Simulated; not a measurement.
Calculated with an electronic-structure code (gas phase, PBE0-D4/def2-TZVP geometries, no zero-point term in ΔE). CCSD(T)/CBS adds triple-zeta CCSD(T) − MP2 to the extrapolated MP2 energy (def2 sets, frozen cores). Functionals use def2-TZVPP. HSE06 is defined as in plane-wave codes. For Br outer-core shells are correlated without core-valence functions, which leaves a few kJ/mol of doubt a bond. Scalar relativity is left out up to krypton. One conformer a species, not always the lowest.

Reaction (ligand exchange at the Al–Br bond): `[CH3][Al]([Cl])[Br]` + `O[SiH3]` → `[CH3][Al]([Cl])[O][SiH3]` + HBr

```json
{"level": "LDA (SPW92)", "ΔE (kJ/mol)": "3.0", "difference from CCSD(T)/CBS": "1.4"}
{"level": "PBE-D4", "ΔE (kJ/mol)": "6.4", "difference from CCSD(T)/CBS": "4.8"}
{"level": "PBE0-D4", "ΔE (kJ/mol)": "6.9", "difference from CCSD(T)/CBS": "5.3"}
{"level": "HSE06-D4", "ΔE (kJ/mol)": "7.6", "difference from CCSD(T)/CBS": "6.0"}
{"level": "r2SCAN0", "ΔE (kJ/mol)": "4.1", "difference from CCSD(T)/CBS": "2.5"}
{"level": "HSE06", "ΔE (kJ/mol)": "9.1", "difference from CCSD(T)/CBS": "7.5"}
{"level": "BHLYP", "ΔE (kJ/mol)": "-3.2", "difference from CCSD(T)/CBS": "-4.8"}
{"level": "CAM-B3LYP", "ΔE (kJ/mol)": "-6.8", "difference from CCSD(T)/CBS": "-8.4"}
{"level": "RPA@PBE/def2-TZVPP", "ΔE (kJ/mol)": "-7.2", "difference from CCSD(T)/CBS": "-8.8"}
{"level": "HF/def2-TZVPP", "ΔE (kJ/mol)": "-1.4", "difference from CCSD(T)/CBS": "-3.0"}
{"level": "CCSD/def2-TZVPP", "ΔE (kJ/mol)": "-4.4", "difference from CCSD(T)/CBS": "-6.0"}
{"level": "CCSD(T)/def2-TZVPP", "ΔE (kJ/mol)": "-3.5", "difference from CCSD(T)/CBS": "-5.1"}
{"level": "HF/def2-QZVPP", "ΔE (kJ/mol)": "-3.7", "difference from CCSD(T)/CBS": "-5.3"}
{"level": "MP2/def2-QZVPP", "ΔE (kJ/mol)": "2.8", "difference from CCSD(T)/CBS": "1.2"}
{"level": "SCS-MP2/def2-QZVPP", "ΔE (kJ/mol)": "-1.4", "difference from CCSD(T)/CBS": "-3.0"}
{"level": "MP2/CBS(def2)", "ΔE (kJ/mol)": "5.7", "difference from CCSD(T)/CBS": "4.1"}
{"level": "CCSD(T)/CBS", "ΔE (kJ/mol)": "1.6", "difference from CCSD(T)/CBS": "0"}
```

Largest T1 diagnostic among the species: 0.011.

At CCSD(T), def2-SVP lies −11.4 kJ/mol from the extrapolated value and def2-TZVPP −5.1 kJ/mol. Leaving LDA and LC-ωPBE aside and taking each functional with its dispersion term where it has one, the values, not all of them listed here, spread over 16.1 kJ/mol, from CAM-B3LYP-D4 to HSE06-D4. LDA lies −5.0 kJ/mol from PBE without D4.

CCSD(T)/CBS has its own doubt, a few kJ/mol and more with outer-core shells, so smaller differences from it don't rank the levels.

Wall times of runs on species here (2 to 11 atoms): LC-wPBE/def2-TZVPP single point, 0.55 s on 2 threads; CCSD(T)/def2-SVP single point (4 runs), 0.4 to 7.5 s each on 2 to 4 threads; CAM-B3LYP-D4/def2-TZVPP single point (4 runs), 0.53 to 6.5 s each on 2 to 4 threads; CCSD(T)/def2-QZVPP single point, 6.5 s on 2 threads; MP2/def2-QZVPP single point (3 runs), 4.3 to 31 s each on 2 to 4 threads; PBE0-D4/def2-TZVP vibrational analysis (4 runs), 3.5 s to 3.7 min each on 2 to 4 threads. The processor was AMD EPYC 7R13 (where recorded). Some hosts were shared, so the times are rough. The program was a development build.
